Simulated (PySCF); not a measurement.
# Vertical excitation energies

(MeGaS)3 ring, C3H9Ga3S3.
Geometry (PBE0-D3(BJ)/def2-SVP, Å), atoms numbered from 1 in this order:
```
atom  x, y, z in Å
Ga1   -1.4362    0.1269   -1.5458
C2    -2.7868    0.2284   -2.9578
S3    -1.1338    1.9605   -0.3557
Ga4    0.3117    1.6533    1.2873
C5     0.4881    3.1191    2.5720
S6     1.5975   -0.1055    1.6535
Ga7    1.1728   -1.7441    0.2354
C8     2.2652   -3.3586    0.4087
S9    -0.3740   -1.7967   -1.3379
H10   -3.3095   -0.7331   -3.0637
H11   -3.5141    1.0244   -2.7449
H12   -2.2911    0.4559   -3.9147
H13   -0.3334    3.0547    3.3029
H14    0.4170    4.0923    2.0653
H15    1.4422    3.0517    3.1132
H16    3.3294   -3.0912    0.4884
H17    1.9818   -3.8983    1.3256
H18    2.1167   -4.0227   -0.4542
```

Method used: TDDFT CAM-B3LYP/def2-SVPD, vertical, gas phase, core orbitals frozen in the response (PySCF 2.14.0, density-fitted response routines). Relativistic effects, spin–orbit coupling among them, are left out although an element past zinc is present.

Problem. List the vertical singlet excitations with oscillator strengths and describe the spectrum.

Solution. 

| state | λ (nm) | E (eV) | f | main configurations (H = HOMO, L = LUMO) |
| --- | --- | --- | --- | --- |
| S1 | 229.6 | 5.40 | 0.0000 | H-1/H→L+2 (≥40%), H-1/H→L+1 (≥39%), H-1/H→L (≥10%) |
| S2 | 221.7 | 5.59 | 0.0033 | H-2→L+1 (16%), H-3→L+2 (16%), H-2→L (14%) |
| S3 | 217.7 | 5.70 | 0.0046 | H-2→L+1 (19%), H-2→L+2 (17%), H-3→L+1 (16%) |
| S4 | 215.8 | 5.74 | 0.022 | H-1/H→L (≥20%), H-1/H→L+2 (≥16%), H-2→L+1 (12%) |
| S5 | 215.4 | 5.76 | 0.015 | H-1/H→L (≥35%), H-1/H→L+2 (≥25%) |
| S6 | 214.6 | 5.78 | 0.015 | H-1/H→L+1 (≥31%), H-2→L (11%), H-3→L+2 (10%) |
| S7 | 213.9 | 5.80 | 0.015 | H-1/H→L+1 (≥32%), H-1/H→L (≥15%) |
| S8 | 212.8 | 5.83 | 0.0073 | H-3→L+2 (25%), H-2→L+1 (17%), H-3→L (10%) |
| S9 | 212.6 | 5.83 | 0.0067 | H-2→L+2 (29%), H-3→L+1 (20%), H-1/H→L+2 (≥10%) |
| S10 | 203.0 | 6.11 | 0.0012 | H-1/H→L+3 (≥25%), H-1/H→L+4 (≥12%) |
| S11 | 202.6 | 6.12 | 0.0003 | H-5→L+1 (16%), H-4→L+2 (14%), H-2→L+5 (9%) |
| S12 | 202.1 | 6.14 | 0.0017 | H-4→L+1 (29%), H-5→L+2 (26%), H-3→L+5 (15%) |
| S13 | 200.5 | 6.18 | 0.0013 | H-1/H→L+2 (≥30%), H-1/H→L+1 (≥24%), H-1/H→L (≥9%) |
| S14 | 197.9 | 6.26 | 0.304 | H-2→L (27%), H-6→L (8%) |

Triplets (Tamm–Dancoff): T1 5.14 eV, H-1/H→L+1 (≥42%), H-1/H→L+2 (≥36%), H-1/H→L (≥11%); T2 5.24 eV, H-1/H→L+2 (≥35%), H-1/H→L+1 (≥28%); T3 5.25 eV, H-1/H→L+2 (≥34%), H-1/H→L+1 (≥25%); T4 5.43 eV, H-1/H→L (≥25%), H-1/H→L+1 (≥12%).

The lowest singlet lies at 5.40 eV (230 nm, ultraviolet) and is dark (f under 0.0005); its leading configuration is HOMO-1/HOMO→LUMO+2 (≥40%). The strongest level in the table is S14 at 6.26 eV (198 nm, f = 0.304). It is the last of those listed, so stronger ones may follow. S8/S9 lie within about 0.01 eV of each other. Löwdin shares by element: HOMO (one of a set within 0.03 eV) sulfur 79%, gallium 8% or more; LUMO (one of a set within 0.03 eV) gallium 58%, sulfur 10% or more (atoms not listed hold the other 32%). The oscillator strengths of these states sum to 0.397; summed over the whole spectrum of an exact calculation they would give the number of electrons, 168 (Thomas–Reiche–Kuhn). Of the 14 states listed, 5 reach f = 0.01 and 2 stay under 0.0005. Orbital energies (eV): HOMO-3 -8.99, HOMO-2 -8.97, HOMO-1 -8.83, HOMO -8.83, LUMO -0.21, LUMO+1 -0.19, LUMO+2 -0.17. Orbitals of the list HOMO-3 to LUMO+2 that lie within 0.01 eV of each other are written together with a slash and their weights summed (≥ marks a lower bound); for degenerate orbitals outside that list single weights are arbitrary. The window holds the lowest 15 singlets. The highest level found (6.29 eV, f 0.310 so far) is left out, since the window may have cut off a degenerate partner.

One conformer stands for the species.

Time and hardware: the TDDFT CAM-B3LYP/def2-SVPD run behind this (18 atoms in its input) took 1.9 min on 2 threads of AMD EPYC 9R45, with a peak memory of 2.8 GiB. The host was shared with other jobs.
